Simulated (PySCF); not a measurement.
This PySCF input asks for the NMR shieldings of `O[C@@H]1CC[AsH]C1`, C4H9AsO; the geometry comes from PBE0-D3(BJ)/def2-SVP.

```python
import basis_set_exchange as bse
import numpy as np
from pyscf import gto, dft
from pyscf.prop import nmr

atoms = """
O     0.755997    0.646951   -1.421743
C     0.857674    0.537010   -0.021108
C     0.616168   -0.897604    0.446259
C    -0.828284   -1.283624    0.133406
As   -1.932361    0.360010    0.423331
C    -0.242107    1.395660    0.582397
H     1.383848    0.032154   -1.814674
H     1.851622    0.890424    0.324974
H     1.338197   -1.590850   -0.022205
H     0.803234   -0.947030    1.532410
H    -1.190291   -2.100141    0.773434
H    -0.942927   -1.593361   -0.913718
H    -2.115040    0.659701   -1.059939
H    -0.319631    2.365285    0.071274
H    -0.047983    1.579420    1.649389
"""
names = dict.fromkeys(["O", "C", "As", "H"], "pcSseg-2")
basis = {el: gto.basis.parse(bse.get_basis(n, elements=[el], fmt="nwchem")) for el, n in names.items()}
mol = gto.M(atom=atoms, basis=basis, charge=0, verbose=0)
mf = dft.RKS(mol, xc="HYB_GGA_XC_MPW1PW")
mf.grids.level = 2
mf.grids.alignment = dft.numint.BLKSIZE   # the property module wants whole blocks of grid points
mf.conv_tol = 1e-9
mf.kernel()

calc = nmr.RKS(mf)   # GIAO
C = mf.mo_coeff
Co = C[:, mf.mo_occ > 0]
resp = mf.gen_response(singlet=True, hermi=2)
def vind(x):   # induced exchange potential for any number of trial vectors
    d = np.einsum("pi,xij,qj->xpq", C, 2 * x.reshape(-1, C.shape[1], Co.shape[1]), Co, optimize=True)
    return np.einsum("xpq,pi,qj->xij", resp(d - d.transpose(0, 2, 1)), C, Co, optimize=True).ravel()
mo1, _ = nmr.rhf.solve_mo1(calc, with_cphf=vind)
sigma = calc.kernel(mo1)
for i, s in enumerate(sigma):   # ppm
    w = np.linalg.eigvalsh((s + s.T) / 2)
    print("%2d %-2s iso %8.1f  s11 %8.1f  s22 %8.1f  s33 %8.1f" % (i, mol.atom_pure_symbol(i), w.mean(), *w))
```

Question: Give the expected output.

Answer: 
```
 0 O  iso    268.2  s11    206.3  s22    261.8  s33    336.5
 1 C  iso    103.6  s11     89.8  s22     98.6  s33    122.5
 2 C  iso    139.9  s11    112.7  s22    139.7  s33    167.3
 3 C  iso    165.1  s11    130.0  s22    177.1  s33    188.2
 4 As iso   1519.8  s11   1250.0  s22   1580.2  s33   1729.3
 5 C  iso    150.5  s11    124.6  s22    147.1  s33    179.8
 6 H  iso     31.6  s11     22.6  s22     27.5  s33     44.7
 7 H  iso     26.7  s11     22.8  s22     24.9  s33     32.3
 8 H  iso     29.5  s11     24.5  s22     27.3  s33     36.6
 9 H  iso     29.9  s11     25.3  s22     27.1  s33     37.3
10 H  iso     29.8  s11     23.7  s22     27.8  s33     37.8
11 H  iso     29.2  s11     24.3  s22     26.2  s33     37.1
12 H  iso     27.4  s11     22.0  s22     22.4  s33     37.8
13 H  iso     29.3  s11     24.7  s22     26.6  s33     36.6
14 H  iso     30.0  s11     24.1  s22     27.7  s33     38.3
```

These numbers come from an equivalent density-fitted implementation of the same equations, which agrees with the script to about 0.01 ppm for H and up to a few tenths of a ppm for heavy atoms, so last digits may differ.

Relativistic effects, spin–orbit coupling among them, are left out; they matter for As and for the light atoms bonded to it.

Size and cost of the density-fitted run: 369 basis functions, 80 s wall time on 1 thread of an Arm Neoverse V1, shared host; peak memory 1.7 GiB.
